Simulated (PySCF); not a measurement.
Species: C6H6ClSi (doublet state).
Bonds: Si1–C2, C2–C3 (aromatic), C3–C4 (aromatic), C4–C5 (aromatic), C5–Cl6, C5–C7 (aromatic), C7–C8 (aromatic), C2–C8 (aromatic). Hydrogens: H9, H10 on Si1; H11 on C3; H12 on C4; H13 on C7; H14 on C8.

As a line formula: `[SiH2]c1ccc(Cl)cc1` [radical].

Computed with UKS B3LYP, pcH-1 on C Cl H Si, non-relativistic, mean-field spin-orbit, GIAO (PySCF 2.14.0). Isolated species at its GFN2-xTB geometry, gas phase. GFN2-xTB frequencies show an imaginary mode (24i cm⁻¹), so this geometry is no minimum at that level. Couplings are sensitive to structure, and on GFN2-xTB geometries they can be far from those on DFT ones, by a factor of two or more for some ions and for spin on atoms past the first row. The SCF solution wasn't tested for stability.

Problem. Where do the isotropic ENDOR lines of H9/H10, H11/H14, H12/H13 and Cl6 fall at 3368.0 mT, to first order?

Solution. ν± = |νn ± a/2|, one line for each electron-spin manifold; νn = |g_N| × 7.62259 MHz/T × B.

| nuclei | isotope | g_N | νn (MHz) | a_iso (MHz) | lower line (MHz) | upper line (MHz) |
| --- | --- | --- | --- | --- | --- | --- |
| H9/H10 | 1H | 5.5857 | 143.40 | -48.62 | 119.09 | 167.71 |
| H11/H14 | 1H | 5.5857 | 143.40 | -8.06 | 139.37 | 147.43 |
| H12/H13 | 1H | 5.5857 | 143.40 | 3.39 | 141.70 | 145.10 |
| Cl6 | 35Cl | 0.5479 | 14.07 | 0.90 | 13.62 | 14.51 |

Problem. Which pairs are centred on the nuclear Larmor frequency, and which on half the coupling?

Solution. Centred on νn, since |a| < 2νn: H9/H10, H11/H14, H12/H13 and Cl6. No pair has |a| > 2νn.

Problem. At what field would the lower line of H9/H10 fall to zero frequency?

Solution. Where νn = |a|/2, that is B = 24.31 MHz/(5.5857 × 7.62259 MHz/T) = 571 mT, as far as first order holds there.

Main isotope only: 35Cl (natural samples also hold 24 % 37Cl, magnetic too, which adds its own pattern).

The Mulliken spin populations are largest on Si1 (+0.97), C5 (+0.13), C3 (+0.12) and C8 (+0.12). Si1 is the only atom above +0.15. The angles at Si1 add up to 359.9°, so it is planar; its axial dipolar tensor and the negative couplings of its protons fit spin in a p orbital normal to that plane.

The run took 44 s of wall time (with the writing of density and orbital grids) on one thread of an AMD EPYC 9B45 (shared host), and the process peaked at 0.97 GiB of memory.
